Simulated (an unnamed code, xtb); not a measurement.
## Ranking isomers of CH6BClGe

8 gas-phase structures of CH6BClGe, found in a search over its isomers (lower ones may exist). Each was relaxed with GFN2-xTB; where two conformers were screened, the lower at r2SCAN-D4/def2-SVP is listed:

A. `B[CH2][GeH2][Cl]`, a singlet
B. `[BH3-][Ge+]([CH3])[Cl]`, a singlet
C. `C[BH][GeH2][Cl]`, a singlet
D. `[CH3][GeH2][BH]Cl`, a singlet
E. a singlet given by its coordinates
F. `[BH2][Ge@H]([CH3])[Cl]`, a singlet
G. `C[B](Cl)[GeH3]`, a singlet
H. `ClB[CH2][GeH3]`, a singlet

E (Å):

```yaml
atoms:
  - { symbol: C, position_ang: [0.8917, -1.5872, -0.3478] }
  - { symbol: B, position_ang: [-0.2271, -0.6365, 0.2971] }
  - { symbol: Cl, position_ang: [0.9260, 1.8548, -1.9834] }
  - { symbol: Ge, position_ang: [-0.5866, 1.7952, -0.4849] }
  - { symbol: H, position_ang: [-1.0055, -0.1694, -0.6283] }
  - { symbol: H, position_ang: [0.4454, -2.4621, -0.8170] }
  - { symbol: H, position_ang: [1.4851, -1.0817, -1.1092] }
  - { symbol: H, position_ang: [0.3091, 0.4540, 0.7373] }
  - { symbol: H, position_ang: [1.5835, -1.9536, 0.4085] }
  - { symbol: H, position_ang: [-0.9140, -1.0680, 1.1535] }
```

Close contacts (Å): C1–B2 1.60, B2–Ge4 2.58, Cl3–Ge4 2.13, C1–H6 1.09, C1–H7 1.09, C1–H9 1.09, B2–H5 1.30, B2–H8 1.29, B2–H10 1.18, Ge4–H5 2.01, Ge4–H8 2.02.

Q: Make a reasoned guess at their ranking by r2SCAN-D4/def2-SVP single-point energy.

A: Calculated order at r2SCAN-D4/def2-SVP: H (0.0), G (3.7), C (32.6), A (33.5), E (39.6), D (41.6), B (63.6), F (67.9) kJ/mol. Less than 1 kcal/mol parts H and G; C and A; E and D, so the order within those pairs means little.

Energies above the lowest of each column, in kJ/mol; the last columns are at B3LYP/6-31G* geometries and were run for some of them only (a dash: not run or not comparable):

```csv
structure,GFN2-xTB,HF/STO-3G,r2SCAN-D4/def2-SVP,B3LYP/6-31G*,CCSD(T)/def2-SVP + ΔMP2/def2-TZVPP
H,100.8,8.4,0.0,0.0,0.0
G,115.7,21.3,3.7,5.7,11.9
C,82.2,11.5,32.6,25.1,38.8
A,72.4,0.0,33.5,27.3,–
E,0.0,249.8,39.6,–,–
D,126.8,44.6,41.6,–,–
B,3.4,143.1,63.6,–,–
F,98.4,19.3,67.9,–,–
```

CCSD(T)/def2-SVP + ΔMP2/def2-TZVPP puts H lowest of those it was run on; GFN2-xTB picks E, HF/STO-3G picks A. Flexible structures stand in one conformer each, not always the lowest. Frequencies (B3LYP/6-31G*) were run for C, G, H alone. The ΔMP2 step shifts differences by up to 15.0 kJ/mol, which makes them less sure. ΔMP2 is the change of the MP2 energy from the smaller to the larger basis.

Over these structures GFN2-xTB departs from r2SCAN-D4/def2-SVP by 47.2 kJ/mol on average once a common shift is removed. The r2SCAN-D4/def2-SVP energy: about 3.9 s on a shared host (unnamed code, xtb 6.7.1 (Pople sets with spherical d functions)).

Hardware used for the timed runs behind this: one thread of Arm Neoverse V1. The machines were shared with other jobs. The unnamed code was a development build.
